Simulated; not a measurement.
Gas-phase electronic energies from the program, PBE0-D4/def2-TZVP geometries. CCSD(T)/CBS adds triple-zeta CCSD(T) − MP2 to the extrapolated MP2 energy (def2 sets, frozen cores). Functionals use def2-TZVPP. Each species was taken in one conformer, which may not be the lowest. Close contacts that the SMILES don't draw, and that count in the energies: H···Al 1.95 Å in `CB[NH][AlH2]`.

Reaction (formal exchange of groups at the Al–N bond): `CB[NH][AlH2]` + `FC1N[SiH2]1` → `F[C@H]1N[Si@@H]1[AlH2]` + `CBN`

`CB[NH][AlH2]`:

Cartesian coordinates in Å:
```
C 0.221 -1.708 -0.632
B 0.033 -0.254 -0.101
N 0.051 0.325 1.146
Al -0.283 1.972 0.428
H 1.051 -1.755 -1.344
H -0.668 -2.038 -1.180
H 0.415 -2.424 0.169
H -0.192 0.632 -0.985
H 0.210 -0.171 2.005
H -1.779 2.489 0.370
H 0.940 2.933 0.125
```

`FC1N[SiH2]1`:

```xyz
8

F     0.000    0.668   -1.945
C     0.435    0.058   -0.787
N     0.290    0.840    0.392
Si   -0.702   -0.538    0.545
H     1.405   -0.397   -0.992
H     1.033    1.356    0.832
H    -0.297   -1.664    1.422
H    -2.164   -0.322    0.533
```

`F[C@H]1N[Si@@H]1[AlH2]`:

```xyz
10

F    -1.166   -0.436    2.478
C    -0.623   -0.625    1.230
N    -1.518   -0.416    0.159
Si   -0.267    0.809    0.069
Al    1.631    0.506   -1.421
H    -0.021   -1.533    1.247
H    -1.745   -1.177   -0.463
H    -0.783    2.143    0.469
H     2.582    1.703   -1.842
H     1.909   -0.973   -1.927
```

`CBN`:

```xyz
9

C    -0.773   -0.829   -0.314
B     0.310    0.303   -0.396
N     0.827    0.911    0.744
H    -0.407   -1.742   -0.798
H    -1.669   -0.541   -0.874
H    -1.079   -1.087    0.704
H     0.731    0.683   -1.456
H     1.520    1.638    0.713
H     0.540    0.665    1.677
```

**Question.** Is it downhill or uphill in electronic energy at CCSD(T)/CBS, and by how much? (Best estimate.)

**Answer.** The program gave: Uphill: ΔE = +68.4 kJ/mol.

**Question.** What do these levels give: revPBE-D4, r2SCAN-D4, r2SCAN, RPA@PBE/def2-TZVPP, HF/def2-SVP, MP2/def2-QZVPP? (Best estimate.)

**Answer.** The program gave: revPBE-D4 49.4, r2SCAN-D4 65.8, r2SCAN 65.6, RPA@PBE/def2-TZVPP 64.4, HF/def2-SVP 69.2, MP2/def2-QZVPP 76.9 kJ/mol.

Largest T1 diagnostic among the species: 0.015.

At CCSD(T), def2-SVP lies +5.7 kJ/mol from the extrapolated value and def2-TZVPP −1.6 kJ/mol. From PBE to PBE0 (25 % exact exchange), in def2-TZVPP and without D4, ΔE moves by +7.4 kJ/mol.

Wall times of runs on species here (8 to 11 atoms): revPBE-D4/def2-TZVPP single point (4 runs), 1.6 to 2.7 s each; CCSD(T)/def2-SVP single point (4 runs), 1.4 to 4.6 s each; PBE0-D4/def2-TZVPP single point (4 runs), 1.8 to 3.7 s each; MP2/def2-QZVPP single point (4 runs), 12 to 30 s each; PBE0-D4/def2-TZVP relaxation (4 runs), 11 to 71 s each; PBE0-D4/def2-TZVP vibrational analysis (4 runs), 65 s to 2.8 min each. They ran on 2 to 4 threads of Arm Neoverse V1 or Arm Neoverse V2 (where recorded). Some hosts were shared, so the times are rough. The program was a development build.
